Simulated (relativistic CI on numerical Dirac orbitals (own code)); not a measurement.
**Ds46+: q coefficients and field-shift factors**

Method of calculation: Dirac-Coulomb-Breit CI, KLI orbitals optimised for each configuration, derivatives by finite differences, unscaled Slater integrals, QED left out (own radial code, finite nucleus).

Configurations in the expansion (outside the closed core [Kr] 4d10 4f14): 5s2 5p2, 5s 5p3, 5s2 5p 5d, 5p4, 5s2 5d2, 5s2 5p 5f, 5s 5p2 5d, 5s2 5f2. Levels of other configurations are missing.

With x = (α/α₀)² − 1 an excitation energy changes as ω = ω₀ + qx; K = 2q/ω₀ is the relative enhancement. Terms are leading LS components, so labels can repeat. The field-shift factor is F = δν/δ⟨r²⟩ for the transition from the lowest level.

Lowest level 5s2 5p2 3P_0.

```
          Level  ω₀ (cm⁻¹)   q (cm⁻¹)  F (GHz/fm²)
   5s2 5p2 3P_1    1892147  3.299e+06        -5710
   5s2 5p2 1D_2    1920504  3.289e+06        -5700
   5s 5p3 3P°_2    2778888  3.541e+06       -27000
   5s 5p3 3D°_1    2884520  3.511e+06       -26300
5s2 5p 5d 3F°_2    3221359  3.382e+06        -5480
5s2 5p 5d 3D°_1    3345712  3.343e+06        -6010
5s2 5p 5d 3P°_2    3618268  3.727e+06        -5640
5s2 5p 5d 3F°_3    3623191  3.726e+06        -5390
   5s2 5p2 3P_2    3836182  6.591e+06       -11500
   5s2 5p2 1S_0    3901159  6.592e+06       -11500
 5s 5p2 5d 3D_1    4105617   3.64e+06       -27100
 5s 5p2 5d 3D_2    4132724  3.636e+06       -27000
 5s 5p2 5d 3D_3    4483199  3.984e+06       -26800
 5s 5p2 5d 3F_2    4537302  3.968e+06       -26900
   5s 5p3 3D°_2    4633259  6.808e+06       -32600
   5s 5p3 3D°_3    4704979  6.815e+06       -32500
   5s 5p3 3P°_0    4742091  6.799e+06       -32100
   5s 5p3 3P°_1    4806703  6.811e+06       -32200
   5s 5p3 1D°_2    4811694  6.778e+06       -31600
   5s 5p3 3S°_1    4818642  6.787e+06       -32400
 5s2 5p 5f 3G_3    5206346  3.756e+06        -5410
5s2 5p 5d 3D°_2    5226446  6.656e+06       -12000
5s2 5p 5d 3P°_0    5240518  6.661e+06       -11600
```

At this charge energies of transitions that change n are usually good to better than 1 %, and those within a shell (Δn = 0) to a few per cent.

(1) Which transition from the lowest level has the largest |K|?

## Answers

(1) 5s2 5p2 3P_1 at 1892147 cm⁻¹, K = 3.49.
